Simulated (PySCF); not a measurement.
Nuclear repulsion and electron count by hand

System: hydrogen isocyanide (CHN), singlet, at a GFN2-xTB geometry. Level: CCSD(T)/6-311G** in PySCF. Sums are taken with unrounded values, so a last digit can differ.

Coordinates (Å):

```
atom        x        y         z
----  -------  -------  --------
C1    0.00000  0.00000  -0.73321
N2    0.00000  0.00000   0.42523
H3    0.00000  0.00000   1.42266
```

Question: Work out the nuclear repulsion energy and the numbers of alpha and beta electrons.

Answer: In atomic units each pair adds Z_i Z_j / r_ij, with r in bohr (1 bohr = 0.529177 Å).
| pair | r (Å) | r (bohr) | Z_i Z_j | term (Eh) |
|---|---|---|---|---|
| C1-N2 | 1.1584 | 2.1891 | 42 | 19.1857 |
| C1-H3 | 2.1559 | 4.0740 | 6 | 1.4728 |
| N2-H3 | 0.9974 | 1.8849 | 7 | 3.7138 |
The sum is 24.3723 Eh; PySCF gives 24.3723 Eh. The atomic numbers add up to 14, so at charge +0 there are 14 electrons; multiplicity 1 means 0 unpaired, so 7 alpha and 7 beta.
